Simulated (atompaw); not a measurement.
## Before and after: PAW (atompaw) potential for francium

Fr, PAW, made with atompaw 4.2.0.5 (PBEsol, scalar-relativistic). Core [Xe] 4f14 5d10 6s2, reference 6p6 6d0 7s0.75 7p0.25. Waves: 7s (bound): rc 3.00 bohr; 7s channel at 0.2 Ry: rc 3.00 bohr; 6p (bound): rc 3.00 bohr; 7p (bound): rc 3.00 bohr; 6d (bound, empty): rc 3.00 bohr; 6d channel at 1.9 Ry: rc 3.00 bohr. Local part: bessel scheme, radius 2.65 bohr. Core correction: smooth core density matched at 2.70 bohr. Augmentation charge: sinc compensation charge, radius 2.95 bohr; PAW radius 3.00 bohr; waves and projectors: custom rrkj vanderbiltortho.

Change: all radii scaled by about 0.81 (s 2.44, p 2.44, d 2.44 bohr); local potential bessel scheme, radius 2.16 bohr; augmentation sinc compensation charge, radius 2.40 bohr; PAW radius 2.44 bohr; waves and projectors: custom rrkj vanderbiltortho; core correction smooth core density matched at 2.20 bohr.

Cutoffs: the cutoffs (Ry, on a coarse ladder) from which the occupation-weighted sum of valence levels, in a spherical-Bessel basis at the reference potential, stays within 10 and 1 mRy of its value at 400 Ry; they do not see the model core or the augmentation charge, which bear on the density cutoff.

Question: What does the change do?

Answer: The potential gets harder (8 Ry and 12 Ry → 12 Ry and 15 Ry); both files keep a bound ghost (s). A smaller radius makes the pseudo-wave follow the all-electron one further in, where it bends more sharply, so more plane waves are needed.

| quantity | base | changed |
| --- | --- | --- |
| cutoff, loose | 8 Ry | 12 Ry |
| cutoff, tight | 12 Ry | 15 Ry |
| loose cutoff by channel (10 mRy a level) | s 8 Ry, p 6 Ry | s 6 Ry, p 8 Ry |
| bound ghosts | s | s |
| lowest overlap eigenvalue by channel | s 0.09, p 0.33, d 0.75 | s 0.30, p 0.54, d 0.71 |

 A true bound ghost makes a file unfit for plane-wave use even where its test errors are small: the radial tests pick states by their node count and pass the ghost by. The cutoffs see the waves, projectors and local potential, not the compensation charge or the core.

Time and hardware: two timed runs behind this took 12 s of wall time each, on one thread (processor not recorded).
